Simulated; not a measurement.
Reactions of `CC(C)OB(O)Cl`.

Calculated with an electronic-structure code (gas phase, PBE0-D4/def2-TZVP geometries, no zero-point term in ΔE). CBS: MP2 limit from def2 TZ/QZ plus the TZ coupled-cluster correction, frozen cores. This one scheme is used for every species, atoms too. DFT in def2-TZVPP. Open shells (•) are unrestricted, without spin–orbit coupling. Spin–orbit coupling would lower the free atoms: a little for B, C, Cl, O. Elements past krypton have def2 core potentials. Bonds to In are less sure, by a few kJ/mol each and by 10 to 20 or more in all where they break to atoms, as the def2 sets lack core-valence functions. One conformer a species, not always the lowest.

| reaction | r2SCAN-D4 (kcal/mol) |
| --- | --- |
| `CC(C)OB(O)Cl` + `NB(N)O` → `CC(C)OB(N)N` + `OB(O)Cl` | 0.3 |
| `CC(C)OB(O)Cl` → `OBCl` + `CC(C)=O` | 46.2 |
| `CC(C)OB(O)Cl` → `O[B]Cl`• + `CC(C)[O]`• | 131.9 |
| `CC(C)OB(O)Cl` + `B[SiH2]C` → `C[SiH2]B(O)Cl` + `BOC(C)C` | -6.6 |
| `CC(C)OB(O)Cl` → B• + 3 C• + Cl• + 8 H• + 2 O• | 1484.8 |
| `CC(C)OB(O)Cl` + `O[B-]1(F)OC(C(F)(F)F)=CC(C(F)(F)F)=[O+]1` → `O[B-]1(Cl)OC(C(F)(F)F)=CC(C(F)(F)F)=[O+]1` + `CC(C)OB(O)F` | 1.5 |
| `CC(C)OB(O)Cl` → `OB(O)Cl` + `C=CC` | 19.0 |
| `CC(C)OB(O)Cl` + `C[O][AlH][Cl]` → `COB(O)Cl` + `CC(C)[O][AlH][Cl]` | -0.1 |
| `CC(C)OB(O)Cl` + H₂S → `CC(C)OB(S)Cl` + H₂O | 14.4 |
| `CC(C)OB(O)Cl` + `[OH][InH2]` → `CC(C)[O][InH2]` + `OB(O)Cl` | 1.2 |

Task: Give the CCSD(T)/CBS values in the same order. (Best estimate.)

Result: the program gave: 0.7, 46.9, 142.7, -6.5, 1476.2, 0.6, 17.2, -0.1, 13.5, 1.2 kcal/mol.

Largest T1 diagnostic: 0.017, for `[OH][InH2]`.

Wall times of runs on species here (3 to 18 atoms): PBE0-D4/def2-TZVPP single point (23 runs), 0.2 to 12 s each on 2 to 11 threads, plus one NVIDIA H100 GPU for 7 of the runs; PBE0-D4/def2-TZVP vibrational analysis (15 runs), 0.8 s to 4 min each on 2 to 4 threads, plus one NVIDIA H100 GPU for 2 of the runs. They ran on AMD EPYC 7R13 or Arm Neoverse V2 (where recorded). Some hosts and some GPUs were shared, so the times are rough. The program was a development build.
